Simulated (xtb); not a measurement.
xtb input (GFN2-xTB):

```bash
xtb mol.xyz --gfn 2 --ohess tight --chrg -1 --uhf 1
```
mol.xyz:
```
2

K     -1.04168194    -0.78027738    -0.93095364
I      1.06824311     0.76802160     0.88574376
```

End of the output:

```
   ------------------------------------------------------------------------
       1     51.21    -1.42218 ( 52.39%)    -1.04920 ( 47.61%)    -1.24462
   ------------------------------------------------------------------------

   temp. (K)  partition function   enthalpy   heat capacity  entropy
                                   cal/mol     cal/K/mol   cal/K/mol   J/K/mol
 298.15  VIB   4.57                  522.301      1.509      4.175
         ROT  0.715E+04              592.502      1.987     19.625
         INT  0.327E+05             1114.802      3.496     23.799
         TR   0.207E+28             1481.254      4.968     41.210
         TOT                        2596.0564     8.4643    65.0094   271.9995

       T/K    H(0)-H(T)+PV         H(T)/Eh          T*S/Eh         G(T)/Eh
   ------------------------------------------------------------------------
    298.15    0.413708E-02    0.425375E-02    0.308881E-01   -0.266343E-01
   ------------------------------------------------------------------------

         :::::::::::::::::::::::::::::::::::::::::::::::::::::
         ::                  THERMODYNAMIC                  ::
         :::::::::::::::::::::::::::::::::::::::::::::::::::::
         :: total free energy          -4.262709954152 Eh   ::
         ::.................................................::
         :: total energy               -4.236075615834 Eh   ::
         :: zero point energy           0.000116669265 Eh   ::
         :: G(RRHO) w/o ZPVE           -0.026751007584 Eh   ::
         :: G(RRHO) contrib.           -0.026634338318 Eh   ::
         :::::::::::::::::::::::::::::::::::::::::::::::::::::

optimized geometry written to: xtbopt.xyz

           -------------------------------------------------
          | TOTAL ENERGY               -4.236075615834 Eh   |
          | TOTAL ENTHALPY             -4.231821867418 Eh   |
          | TOTAL FREE ENERGY          -4.262709954152 Eh   |
          | GRADIENT NORM               0.000002958203 Eh/α |
Note: The following floating-point exceptions are signalling: IEEE_UNDERFLOW_FLAG IEEE_DENORMAL
normal termination of xtb
          | HOMO-LUMO GAP               3.431308559619 eV   |
           -------------------------------------------------

------------------------------------------------------------------------
------------------------------------------------------------------------
 total:
 SCF:
 ANC optimizer:
 analytical hessian:
```
